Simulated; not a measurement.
Results of a calculation; reference values are marked as such.
The neptunium ion Np54+, 39 electrons, occupied as [Kr] 4d3 (the NIST ground configuration). Code: a radial shooting solver on a logarithmic mesh with Libxc functionals. Model: Dirac Kohn-Sham, PBE, spin-unpolarised, spherical densities, point nucleus; open shells are shared between the two j in proportion to 2j + 1.

Normalised radial functions P(r) = r R(r) (large component), r in bohr:

```
   r/bohr * 3d5/2 (the largest magnitude, 2.8, reaches the edge; | marks zero)
0.0005383 *
 0.000784 *
 0.001151 *
 0.001676 *
 0.002442 *
 0.003585 *
 0.005221 *
 0.007604 *
  0.01116 |*
  0.01626 |  *
  0.02368 |     *
  0.03477 |             *
  0.05063 |                           *
  0.07375 |                                           *
   0.1083 |                                                      *
   0.1577 |                                              *
   0.2297 |                       *
   0.3372 |     *
   0.4911 |*
   0.7153 *
     1.05 *
    1.529 *
```

3d5/2: eigenvalue -6420.8 eV, 0 radial nodes, <r> = 0.136 bohr, 90 % of the charge inside 0.209 bohr.

Time and hardware: the run behind this took 0.12 s of wall time on one thread (processor not recorded).
